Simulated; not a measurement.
Consider the ligand exchange at the Sn–S bond: `C[S][Sn][SH]` + HCl → `C[S][Sn][Cl]` + H₂S.

Calculated with an electronic-structure code (gas phase, PBE0-D4/def2-TZVP geometries, no zero-point term in ΔE). CBS: MP2 limit from def2 TZ/QZ plus the TZ coupled-cluster correction, frozen cores. This one scheme is used for every species. Functionals use def2-TZVPP. Elements past krypton have def2 core potentials. For Sn outer-core shells are correlated without core-valence functions, which leaves a few kJ/mol of doubt a bond. Each species was taken in one conformer, which may not be the lowest.

`C[S][Sn][SH]`:

Z-matrix (Å, degrees):
```
C
S 1 1.812
H 1 1.090 2 111.0
H 1 1.090 2 107.1 3 119.0
H 1 1.090 2 111.0 3 -121.9
Sn 2 2.415 1 107.7 3 60.9
S 6 2.438 2 95.5 1 0.0
H 7 1.344 6 92.6 2 -180.0
```

HCl:

Z-matrix (Å, degrees):
```
Cl
H 1 1.279
```

`C[S][Sn][Cl]`:

Cartesian coordinates in Å:
```
C 0.090 -0.891 -0.405
S -1.123 0.355 -0.914
Sn -0.875 2.339 0.433
Cl 0.930 1.641 1.828
H 0.718 -0.523 0.405
H -0.448 -1.781 -0.079
H 0.709 -1.139 -1.267
```

H₂S:

```xyz
3

S     0.224   -0.456   -0.354
H    -0.972    0.142   -0.257
H     0.748    0.314    0.611
```

Q: Is it downhill or uphill in electronic energy at CCSD(T)/CBS, and by how much? (Best estimate.)

A: Computed: Downhill: ΔE = -0.31 eV.

Q: What do these levels give: PBE0-D4, HF/def2-TZVPP, HF/def2-QZVPP, MP2/def2-QZVPP, CCSD(T)/def2-QZVPP, CCSD/CBS(def2)? (Estimate.)

A: the program gave: PBE0-D4 -0.31, HF/def2-TZVPP -0.45, HF/def2-QZVPP -0.46, MP2/def2-QZVPP -0.29, CCSD(T)/def2-QZVPP -0.32, CCSD/CBS(def2) -0.34 eV.

Largest T1 diagnostic among the species: 0.016.

The D4 term adds +0.05 eV with B3LYP and +0.02 eV with PBE0; it sums over pairs of atoms, weighted by their polarisabilities, and B3LYP, whose exchange is more repulsive, gets the larger term. In def2-TZVPP, CCSD(T) changes the Hartree–Fock value by +0.16 eV (the triples alone add +0.02 eV) and MP2 changes it by +0.18 eV.

B3LYP here is the variant with VWN-RPA as its local correlation; programs differ in this.

Wall times of runs on species here (2 to 8 atoms): PBE0-D4/def2-TZVP vibrational analysis (2 runs), 1.5 to 2.9 s each on 2 threads; CCSD(T)/def2-TZVPP single point (4 runs), 0.25 to 6 s each on 2 threads, plus one NVIDIA H100 GPU for 2 of the runs; CCSD(T)/def2-QZVPP single point (4 runs), 0.95 to 21 s each on 2 threads, plus one NVIDIA H100 GPU for 2 of the runs; PBE0-D4/def2-TZVP relaxation (4 runs), 0.6 to 57 s each on 2 threads, plus one NVIDIA H100 GPU for one of the runs. The processor was AMD EPYC 7R13 (where recorded). Some hosts and some GPUs were shared, and the program was a development build.
